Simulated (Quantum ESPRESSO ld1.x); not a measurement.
Results of a calculation; reference values are marked as such.
Q: These are the eigenvalues of the occupied orbitals of an atom or ion with whole-number occupations (eV). Code: ld1.x of Quantum ESPRESSO 7.5. Model: non-relativistic Kohn-Sham, PBE, spin-unpolarised, spherical densities, point nucleus.

1s: -91598.5
2s: -15747.6
2p: -15210.4
3s: -3919.09
3p: -3659.20
3d: -3173.87
4s: -976.894
4p: -859.213
4d: -640.592
4f: -340.027
5s: -230.157
5p: -186.682
5d: -112.156
6s: -61.2925
6p: -48.9820

Which element is it, and in what charge state? The configuration may be excited.

A: Z = 88, radium, charge +4: Ra4+ in [Hg] 6p4. The list shows which subshells hold electrons but not how many an open one holds; the 1s level, -3366.2 hartree, gives Z - s = 82.1 by -(Z - s)^2/2, which with screening narrows Z to a few neighbours, and the depths of the outer levels then fix element, charge and occupations together.

The run behind this took 0.71 s (wall time) on one thread (processor not recorded).
